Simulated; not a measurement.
All-electron atom: Rh2+ in [Ar] 3d10 4p6 4d9 (not the ground configuration). Calculated with a radial shooting solver on a logarithmic mesh with Libxc functionals: scalar-relativistic Kohn-Sham, PBE, spin-polarised, spherical densities, finite nucleus; open shells are filled with parallel spins first (spin-orbit coupling, left out, can overturn this in heavy ions); Fermi nuclear charge, rms radius 4.4945 fm.

Local quantities along the radius. ELF = 1/(1 + alpha^2) is the electron localisation function; alpha = (tau - tau_W)/tau_unif compares the Pauli kinetic energy density with that of the uniform gas (summed over spins); 4 pi r^2 rho is in e/bohr; s = |grad rho|/(2 (3 pi^2)^(1/3) rho^(4/3)) is the reduced gradient. tau is taken from the large components.

r (bohr),ELF,alpha,4 pi r^2 rho,s
0.002821,0.999,0.02447,6.382,0.5239
0.003673,0.999,0.02678,9.731,0.5044
0.004821,0.999,0.03063,14.67,0.4954
0.006278,0.999,0.03665,21.19,0.4972
0.008175,0.998,0.04660,29.42,0.5098
0.01064,0.996,0.06388,38.85,0.5344
0.01386,0.991,0.09614,48.10,0.5730
0.01819,0.974,0.1648,55.13,0.6288
0.02369,0.910,0.3139,57.23,0.6929
0.03085,0.705,0.6474,54.31,0.7352
0.04017,0.404,1.214,49.80,0.6689
0.0523,0.318,1.464,50.15,0.4496
0.06865,0.504,0.9923,59.28,0.2918
0.08939,0.723,0.6195,69.98,0.3307
0.1164,0.742,0.5902,69.49,0.4607
0.1516,0.498,1.005,56.21,0.5506
0.1989,0.305,1.511,47.16,0.3634
0.2591,0.543,0.9177,53.04,0.2188
0.3373,0.759,0.5631,55.03,0.3589
0.4392,0.698,0.6578,38.11,0.6248
0.5719,0.257,1.701,18.61,0.7906
0.7507,0.255,1.710,13.59,0.2943
0.9775,0.637,0.7550,14.95,0.3237
1.273,0.649,0.7353,11.66,0.5777
1.657,0.454,1.096,5.972,0.9174
2.158,0.198,2.013,2.135,1.480
2.833,0.047,4.519,0.5044,2.714
3.689,0.006,13.31,0.07580,5.963
4.803,0.000,63.29,0.005557,17.06

On this mesh the ELF has minima near r = 0.052, 0.20, 0.66 bohr, which separate the shells, and maxima near 0.10 (0.76), 0.39 (0.77), 1.1 (0.68).

Run time: the run behind this took 0.17 s of wall time on one thread of Arm Neoverse V2. The host was shared, so the time is rough.
